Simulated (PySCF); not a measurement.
Trends in electronic spectra. Computed with PySCF, TDDFT B3LYP/def2-SVPD, vertical, gas phase, core orbitals frozen in the response. Geometries: GFN2-xTB; one conformer of each isolated species. Triplets are in the Tamm–Dancoff approximation. Ions are computed without counter-ions or solvent.

Question: Rank by computed S1–T1 gap, highest first.
A. `O1C(OC=CC1=O)(F)F`
B. `[SiH3]C1CCSCC1`
C. `O=C1OC(=O)C1C(F)F`
D. `CNN(C)C`
E. `CC1=CC[PH2+]C1`
F. `[SiH2]([C@@H](F)CCF)[SiH3]`
G. `O=c1occ(C(F)F)o1`
H. `FC1=CSC([SiH3])=P1`

Answer: G (2.16 eV), H (1.58 eV), A (1.15 eV), E (0.94 eV), F (0.67 eV), C (0.52 eV), B (0.37 eV), D (0.20 eV).

| SMILES | S1−T1 (eV) | S1 (eV) | T1 (eV) | S1 mainly | T1 mainly | f(S1) |
| --- | --- | --- | --- | --- | --- | --- |
| O=c1occ(C(F)F)o1 | 2.16 | 6.03 | 3.87 | H→L (95%) | H→L (95%) | 0.132 |
| Fc1csc([SiH3])p1 | 1.58 | 4.65 | 3.07 | H-1→L (76%) | H→L (88%) | 0.061 |
| O=C1C=COC(F)(F)O1 | 1.15 | 4.94 | 3.79 | H-1→L (97%) | H→L (96%) | 0.000 |
| CC1=CC[PH2+]C1 | 0.94 | 5.44 | 4.50 | H→L (99%) | H→L+3 (82%) | 0.001 |
| FCC[C@H](F)[SiH2][SiH3] | 0.67 | 6.84 | 6.16 | H→L (88%) | H→L (86%) | 0.047 |
| O=C1OC(=O)C1C(F)F | 0.52 | 5.55 | 5.03 | H→L (54%) | H→L (47%) | 0.001 |
| [SiH3]C1CCSCC1 | 0.37 | 5.23 | 4.86 | H→L+1 (95%) | H→L+1 (88%) | 0.001 |
| CNN(C)C | 0.20 | 5.75 | 5.55 | H→L (92%) | H→L (93%) | 0.022 |

H and L stand for HOMO and LUMO. For `Fc1csc([SiH3])p1`, `O=C1C=COC(F)(F)O1` and `CC1=CC[PH2+]C1` the leading configurations of S1 and T1 differ. Singlets come from full response and triplets from the Tamm–Dancoff approximation.

Timing: 8 timed runs behind this (TDDFT B3LYP/def2-SVPD; inputs of 11 to 19 atoms) needed 48 s to 1.9 min of wall time each (median 56 s), on one thread of Arm Neoverse N1 or Intel Xeon at 2.5 GHz (where recorded). Some hosts were shared with other jobs, which can slow a run.
